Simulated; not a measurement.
Reaction (ligand exchange at the Sn–C bond): `C=C[CH2][SnH]([CH3])[O]C` + NH₃ → `C[O][SnH]([CH3])[NH2]` + propene

Isolated molecules relaxed with PBE0-D4/def2-TZVP; ΔE leaves out vibrations. CCSD(T)/CBS is the MP2 limit (def2-TZVPP, def2-QZVPP) plus CCSD(T) − MP2 in def2-TZVPP, frozen cores. This one scheme is used for every species. DFT in def2-TZVPP. Elements past krypton have def2 core potentials. For Sn outer-core shells are correlated without core-valence functions, which leaves a few kJ/mol of doubt a bond. One conformer a species, not always the lowest.

`C=C[CH2][SnH]([CH3])[O]C`:

Cartesian coordinates in Å:
```
C 1.944 -1.750 -0.414
C 0.848 -1.485 -1.119
C -0.525 -1.386 -0.575
Sn -1.046 0.687 -0.226
C -0.271 2.024 -1.684
O -0.088 1.222 1.416
C -0.358 0.571 2.624
H 1.899 -1.945 0.653
H 2.921 -1.777 -0.880
H 0.955 -1.288 -2.185
H -1.272 -1.802 -1.255
H -0.621 -1.889 0.390
H -2.724 0.864 0.111
H 0.794 1.829 -1.810
H -0.409 3.049 -1.342
H -0.779 1.893 -2.640
H 0.225 1.049 3.418
H -0.074 -0.493 2.606
H -1.418 0.628 2.913
```

NH₃:

Z-matrix (Å, degrees):
```
N
H 1 1.013
H 1 1.013 2 107.1
H 1 1.013 2 107.1 3 -114.5
```

`C[O][SnH]([CH3])[NH2]`:

```xyz
14

C    -0.344    1.690   -1.574
O     0.319    1.348   -0.390
Sn    0.543   -0.558    0.097
C    -1.339   -1.287    0.771
N     1.863   -0.631    1.616
H    -0.282    2.774   -1.712
H    -1.412    1.423   -1.557
H     0.101    1.220   -2.465
H     1.217   -1.334   -1.271
H    -2.073   -1.230   -0.033
H    -1.243   -2.324    1.094
H    -1.681   -0.679    1.608
H     2.779   -0.276    1.374
H     1.554   -0.136    2.443
```

`C=CC`:

Cartesian coordinates in Å:
```
C 0.317 1.348 -0.041
C -0.355 0.263 0.317
C -0.048 -1.123 -0.134
H 1.168 1.290 -0.713
H 0.043 2.332 0.322
H -1.202 0.372 0.992
H 0.168 -1.774 0.719
H -0.903 -1.565 -0.655
H 0.812 -1.143 -0.807
```

```json
{"level": "PBE-D4", "ΔE (kcal/mol)": "-2.6"}
{"level": "r2SCAN-D4", "ΔE (kcal/mol)": "-3.6"}
{"level": "PBE0-D4", "ΔE (kcal/mol)": "-2.8"}
{"level": "B2PLYP", "ΔE (kcal/mol)": "-5.1"}
{"level": "PBE0", "ΔE (kcal/mol)": "-4.3"}
{"level": "MP2/def2-TZVPP", "ΔE (kcal/mol)": "-2.4"}
{"level": "HF/def2-QZVPP", "ΔE (kcal/mol)": "-8.3"}
{"level": "MP2/CBS(def2)", "ΔE (kcal/mol)": "-2.0"}
```

**Question.** What does CCSD(T)/CBS give? (Best estimate.)

**Answer.** The program gave: -2.9 kcal/mol. The listed levels differ from it by 0.3, -0.7, 0.1, -2.2, -1.4, 0.5, -5.4, 0.9 kcal/mol.

Largest T1 diagnostic among the species: 0.012.

In def2-TZVPP, CCSD(T) changes the Hartree–Fock value by +4.9 kcal/mol (the triples alone add +0.6 kcal/mol) and MP2 changes it by +5.8 kcal/mol. The D4 term adds +2.4 kcal/mol with B3LYP and +1.5 kcal/mol with PBE0; it sums over pairs of atoms, weighted by their polarisabilities, and B3LYP, whose exchange is more repulsive, gets the larger term.

B3LYP here is the variant with VWN-RPA as its local correlation; programs differ in this.

CCSD(T)/CBS has its own doubt, a few kJ/mol and more with outer-core shells, so smaller differences from it don't rank the levels.

Wall times of runs on species here (4 to 19 atoms): PBE0-D4/def2-TZVPP single point (4 runs), 0.46 to 2.9 s each on 2 to 3 threads, plus one NVIDIA H100 GPU for 2 of the runs; PBE-D4/def2-TZVPP single point (4 runs), 1.1 to 3.3 s each on 2 to 3 threads, plus one NVIDIA H100 GPU for 2 of the runs; MP2/def2-QZVPP single point (3 runs), 3.5 to 7.5 s each on 2 to 3 threads, plus one NVIDIA H100 GPU for 2 of the runs; CCSD(T)/def2-TZVPP single point (4 runs), 1.6 to 20 s each on 2 to 3 threads, plus one NVIDIA H100 GPU for 2 of the runs; PBE0-D4/def2-TZVP relaxation (4 runs), 2.4 to 49 s each on 2 to 3 threads, plus one NVIDIA H100 GPU for 2 of the runs; PBE0-D4/def2-TZVP vibrational analysis (2 runs), 7.5 to 38 s each on 2 threads. The processor was AMD EPYC 7R13 (where recorded). Some hosts and some GPUs were shared, so the times are rough. The program was a development build.
